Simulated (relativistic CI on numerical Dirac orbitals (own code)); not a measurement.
Energy levels of Ac3+

These numbers are calculated, not measured: Dirac-Coulomb-Breit CI, separate exchange-only KLI orbitals for each configuration, model QED (radiative potential, 1s self-energy scaled to tabulated hydrogen-like ionisation energies), valence Slater integrals scaled by 0.85, P86 correlation estimate, and configurations built on the next ion tied to the tabulated ionisation energy (semi-empirical) (own radial code, finite nucleus).

Configurations in the expansion (outside the closed core [Xe] 4f14 5d10): 6s²6p⁶, 6s²6p⁵6d, 6s²6p⁵7s, 6s²6p⁵7p, 6s²6p⁵7d, 6s²6p⁵8s, 6s²6p⁵6f, 6s²6p⁵7f, 6s²6p⁴6d², 6s²6p⁴5f², 6s²6p⁵5f, 6s6p⁶6d, 6s²6p⁴5f6d, 6s²6p⁴6f², 6s²6p⁵8p, 6s6p⁶6f, 6s²6p⁵5g, 6s²6p⁵8d, 6s²6p⁵8f, 6p⁶5f², 6p⁶6d², 6s²6p⁴5f6f, 6s²6p⁴6d6f, 6s²6p⁴5f7s. Levels of other configurations are missing.

```
No.  Configuration  Term  J  E (cm⁻¹)    %  Next component (%)      jj configuration (%)
  1         6s²6p⁶    ¹S  0       0.0   98      2 6s²6p⁴6d² ¹S               closed (98)
  2       6s²6p⁵6d   ³P°  0  137734.3   99    1 6s²6p⁴5f6d ³P°        6p3/2^3 6d3/2 (99)
  3       6s²6p⁵6d   ³P°  1  140613.6   83              14 ³D°        6p3/2^3 6d3/2 (80)
  4       6s²6p⁵6d   ³P°  2  145673.6   50              39 ³D°        6p3/2^3 6d5/2 (48)
  5       6s²6p⁵6d   ³F°  3  146410.0   60              27 ¹F°        6p3/2^3 6d3/2 (96)
  6       6s²6p⁵6d   ³F°  4  146829.2   99    1 6s²6p⁴5f6d ³F°        6p3/2^3 6d5/2 (99)
  7       6s²6p⁵5f    ³D  1  148939.7   98                            6p3/2^3 5f5/2 (98)
  8       6s²6p⁵6d   ¹D°  2  149518.2   55              23 ³F°        6p3/2^3 6d3/2 (52)
  9       6s²6p⁵5f    ³D  2  152735.8   82               16 ³F        6p3/2^3 5f5/2 (67)
 10       6s²6p⁵6d   ³D°  3  154418.6   63              35 ¹F°        6p3/2^3 6d5/2 (96)
 11       6s²6p⁵5f    ³G  4  155463.2   59               35 ¹G        6p3/2^3 5f5/2 (97)
 12       6s²6p⁵5f    ³G  5  155591.5   98      1 6s²6p⁴6d² ³G        6p3/2^3 5f7/2 (98)
 13       6s²6p⁵5f    ³D  3  157811.6   52               38 ³F        6p3/2^3 5f7/2 (69)
 14       6s²6p⁵5f    ¹F  3  159832.2   50               29 ³G        6p3/2^3 5f5/2 (69)
 15       6s²6p⁵7s   ³P°  2  161223.8   94      2 6s²6p⁵6d ³P°           6p3/2^3 7s (94)
 16       6s²6p⁵7s   ¹P°  1  162387.3   53              30 ³P°           6p3/2^3 7s (82)
 17       6s²6p⁵5f    ³F  4  163764.4   64               29 ¹G        6p3/2^3 5f7/2 (97)
 18       6s²6p⁵5f    ¹D  2  168884.2   52               42 ³F        6p3/2^3 5f7/2 (65)
 19       6s²6p⁵6d   ³D°  1  171121.1   45              27 ¹P°        6p3/2^3 6d5/2 (61)
 20       6s²6p⁵7p    ³S  1  196127.1   48               43 ³P        6p3/2^3 7p1/2 (94)
 21       6s²6p⁵7p    ³D  2  197435.8   51               35 ¹D        6p3/2^3 7p1/2 (99)
 22       6s²6p⁵6d   ³F°  2  202788.7   68              24 ¹D°  6p1/2 6p3/2^4 6d3/2 (97)
 23       6s²6p⁵6d   ³D°  2  207256.3   42              37 ³P°  6p1/2 6p3/2^4 6d5/2 (96)
 24       6s²6p⁵7p    ³D  3  207289.5   98       1 6s²6p⁵5f ³D        6p3/2^3 7p3/2 (98)
 25       6s²6p⁵7p    ¹P  1  208000.3   60               23 ³S        6p3/2^3 7p3/2 (94)
 26       6s²6p⁵6d   ³F°  3  209451.3   38              36 ¹F°  6p1/2 6p3/2^4 6d5/2 (97)
 27       6s²6p⁵7p    ³P  2  210149.7   68               30 ¹D        6p3/2^3 7p3/2 (99)
 28       6s²6p⁵5f    ³G  3  210974.8   64               25 ¹F  6p1/2 6p3/2^4 5f5/2 (97)
 29       6s²6p⁵5f    ³D  3  213816.4   40               38 ³F  6p1/2 6p3/2^4 5f7/2 (94)
 30       6s²6p⁵7p    ¹S  0  214467.4   60               39 ³P        6p3/2^3 7p3/2 (98)
 31       6s²6p⁵5f    ³G  4  216181.6   35               34 ¹G  6p1/2 6p3/2^4 5f7/2 (97)
 32       6s²6p⁵6d   ¹P°  1  218921.4   49              25 ³D°  6p1/2 6p3/2^4 6d3/2 (72)
 33       6s²6p⁵7s   ³P°  0  220168.8   98    1 6s²6p⁴5f7s ³P°     6p1/2 6p3/2^4 7s (98)
 34       6s²6p⁵5f    ¹D  2  220246.0   44               39 ³F  6p1/2 6p3/2^4 5f5/2 (94)
 35       6s²6p⁵7s   ³P°  1  221522.7   55              32 ¹P°     6p1/2 6p3/2^4 7s (87)
 36       6s²6p⁵7d   ³P°  0  250256.2   99                            6p3/2^3 7d3/2 (99)
 37       6s²6p⁵7d   ³P°  1  251137.7   73              20 ³D°        6p3/2^3 7d3/2 (81)
 38       6s²6p⁵8s   ³P°  2  251994.9   63     17 6s²6p⁵7d ³P°           6p3/2^3 8s (63)
 39       6s²6p⁵7d   ³F°  3  252201.9   53              41 ¹F°        6p3/2^3 7d3/2 (99)
 40       6s²6p⁵7d   ³F°  4  253149.8  100                           6p3/2^3 7d5/2 (100)
 41       6s²6p⁵7d   ³D°  2  253189.4   42     24 6s²6p⁵8s ³P°        6p3/2^3 7d3/2 (75)
 42       6s²6p⁵8s   ¹P°  1  253578.7   60              31 ³P°           6p3/2^3 8s (92)
 43       6s²6p⁵7d   ¹D°  2  254254.6   52              27 ³P°        6p3/2^3 7d5/2 (80)
 44       6s²6p⁵7d   ³D°  3  254942.9   71              25 ¹F°        6p3/2^3 7d5/2 (99)
 45       6s²6p⁵7p    ³D  1  255410.2   53      26 6s²6p⁵6f ³D  6p1/2 6p3/2^4 7p1/2 (73)
 46       6s²6p⁵6f    ³D  2  259893.6   71               18 ¹D        6p3/2^3 6f7/2 (63)
 47       6s²6p⁵7d   ¹P°  1  260452.4   52              28 ³D°        6p3/2^3 7d5/2 (78)
 48       6s²6p⁵6f    ³G  4  260613.1   49               49 ¹G        6p3/2^3 6f5/2 (97)
 49       6s²6p⁵6f    ³G  5  260809.4   99                            6p3/2^3 6f7/2 (99)
 50       6s²6p⁵6f    ³D  1  261039.8   71      17 6s²6p⁵7p ³D        6p3/2^3 6f5/2 (71)
 51       6s²6p⁵7p    ³P  0  261516.1   59               35 ¹S  6p1/2 6p3/2^4 7p1/2 (94)
 52       6s²6p⁵6f    ³F  3  261706.0   44               43 ³D        6p3/2^3 6f7/2 (72)
 53       6s²6p⁵6f    ³F  2  261788.2   48               47 ¹D        6p3/2^3 6f5/2 (67)
 54       6s²6p⁵6f    ¹F  3  262099.5   55               24 ³G        6p3/2^3 6f5/2 (72)
 55       6s²6p⁵6f    ³F  4  262578.7   72               17 ¹G        6p3/2^3 6f7/2 (97)
 56       6s²6p⁵8p    ³S  1  266278.3   37               30 ³P        6p3/2^3 8p1/2 (63)
 57       6s²6p⁵8p    ³D  2  267443.5   47               33 ¹D        6p3/2^3 8p1/2 (93)
 58       6s²6p⁵7p    ³P  1  268992.5   35      17 6s²6p⁵8p ³P  6p1/2 6p3/2^4 7p3/2 (64)
 59       6s²6p⁵7p    ³D  2  269307.9   44               30 ¹D  6p1/2 6p3/2^4 7p3/2 (90)
 60       6s²6p⁵8p    ³D  3  271841.0   99                            6p3/2^3 8p3/2 (99)
 61       6s²6p⁵8p    ¹P  1  272424.7   57               26 ³S        6p3/2^3 8p3/2 (91)
 62       6s²6p⁵8p    ³P  2  272991.4   69               30 ¹D        6p3/2^3 8p3/2 (99)
 63       6s²6p⁵8p    ¹S  0  275748.7   59               35 ³P        6p3/2^3 8p3/2 (94)
 64       6s²6p⁵5g   ³F°  2  289712.2   99                            6p3/2^3 5g7/2 (99)
 65       6s²6p⁵5g   ³F°  3  289732.4   57              42 ¹F°        6p3/2^3 5g9/2 (94)
 66       6s²6p⁵5g   ³H°  6  289887.1   99                            6p3/2^3 5g9/2 (99)
 67       6s²6p⁵5g   ¹H°  5  289896.4   53              46 ³H°        6p3/2^3 5g7/2 (97)
 68       6s²6p⁵5g   ³G°  3  290591.0   56              24 ¹F°        6p3/2^3 5g7/2 (94)
 69       6s²6p⁵5g   ³F°  4  290606.0   42              31 ³G°        6p3/2^3 5g9/2 (94)
 70       6s²6p⁵5g   ¹G°  4  290846.1   40              32 ³G°        6p3/2^3 5g7/2 (95)
```

Energies count from the lowest computed level; ° marks odd parity. Filled j subshells are mostly left out of the jj labels.

The mean weight of the leading LS term, summed over parents, in these 70 levels is 64 %, and that of the leading jj configuration (from the same eigenvectors) 87 %, so jj coupling describes them better and the LS labels are nominal.

Configurations that consist of the next ion and one excited electron were tied to the tabulated ionisation energy; Rydberg ones are usually within 1,000 to 3,000 cm⁻¹ and the lowest ones within about 6,000 (9,000 in d shells), while levels on excited terms of the next ion carry the error of that term, and the other configurations can be misplaced by 10,000 cm⁻¹ or more. Rates follow the energies as ν³ (E1, M1) or ν⁵ (E2), so rates, branching and lifetimes can be off by large factors. The fine structure of a lone outer electron comes out too small, for d and f at times inverted, and misplaced configurations move strength between like terms.

LS names give the leading component of a level, which can be under half, so a name can repeat, a term be missing and a line seem to break the LS rules.

Cost: the run behind this took 6 s (wall time) on one thread (processor not recorded).
